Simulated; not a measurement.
Problem. Charge is removed step by step from the 6s down level of neutral nobelium, starting from [Xe] 4f14 5d10 5f14 6s(up 1, down 1) 6p6 7s2. Calculated with a radial shooting solver on a logarithmic mesh with Libxc functionals: scalar-relativistic Kohn-Sham, BLYP, spin-polarised, spherical densities, finite nucleus; Fermi nuclear charge, rms radius 5.9 fm (estimated from 0.836 A^(1/3) + 0.57 fm). At the starting occupation the eigenvalue is -63.444 eV. Estimate the energy to remove one whole electron from this level, the eigenvalue at the end, and how far E(n) bends from a straight line.

Solution. Delta-SCF 69.274 eV; final eigenvalue -75.616 eV; the deviation from the straight line is -1.524 eV at 0.5 electron removed, the largest on the grid computed. Slater's transition state (half an electron removed) gives 69.300 eV. Integrating minus the eigenvalue over the occupation (Janak's theorem) gives 69.376 eV. In this scalar-relativistic scheme the density is built from large components alone, so the theorem holds only approximately. The mean slope of the eigenvalue, de/dn, is 12.2 eV per electron.

Cost: 9 timed runs behind this took 0.37 to 0.41 s of wall time each (median 0.38 s), on one thread (processor not recorded).
